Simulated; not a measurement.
The curium ion Cm5+, 91 electrons, occupied as [Rn] 5f5. All-electron calculation, scalar-relativistic Kohn-Sham, SCAN, spin-polarised, spherical densities, finite nucleus; open shells are filled with parallel spins first (spin-orbit coupling, left out, can overturn this in heavy ions); meta-GGA in the generalised Kohn-Sham scheme; Fermi nuclear charge, rms radius 5.8153 fm. Program: a radial shooting solver on a logarithmic mesh with Libxc functionals.

Unscreened Slater integrals over Kohn-Sham orbitals (hartree). They are taken over the spin-up orbitals.

| integral | value |
|---|---|
| F0(5f,5f) | 0.82310 |
| F2(5f,5f) | 0.41703 |
| F4(5f,5f) | 0.27474 |
| F6(5f,5f) | 0.20255 |
| F0(5f,6p) | 0.65273 |
| F2(5f,6p) | 0.29214 |
| G2(5f,6p) | 0.18145 |
| G4(5f,6p) | 0.13750 |
| F0(5f,6s) | 0.73728 |
| G3(5f,6s) | 0.22796 |
| F0(5f,5d) | 0.93937 |
| F2(5f,5d) | 0.45762 |
| F4(5f,5d) | 0.29824 |
| G1(5f,5d) | 0.54991 |
| G3(5f,5d) | 0.34170 |
| G5(5f,5d) | 0.24462 |
| F0(6p,6p) | 0.57718 |
| F2(6p,6p) | 0.31971 |
| F0(6p,6s) | 0.62272 |
| G1(6p,6s) | 0.39358 |
| F0(6p,5d) | 0.69734 |
| F2(6p,5d) | 0.24011 |
| G1(6p,5d) | 0.069099 |
| G3(6p,5d) | 0.067130 |
| F0(6s,6s) | 0.68818 |
| F0(6s,5d) | 0.80636 |
| G2(6s,5d) | 0.13801 |
| F0(5d,5d) | 1.1265 |
| F2(5d,5d) | 0.59786 |
| F4(5d,5d) | 0.40850 |

Derived for the open shells (J is the average intra-shell exchange parameter used in DFT+U). 5f: F4/F2 = 0.659, F6/F2 = 0.486, J = (286 F2 + 195 F4 + 250 F6)/6435 = 0.03473 hartree.

Time and hardware: the calculation behind this needed 0.37 s of wall time on one thread (processor not recorded).
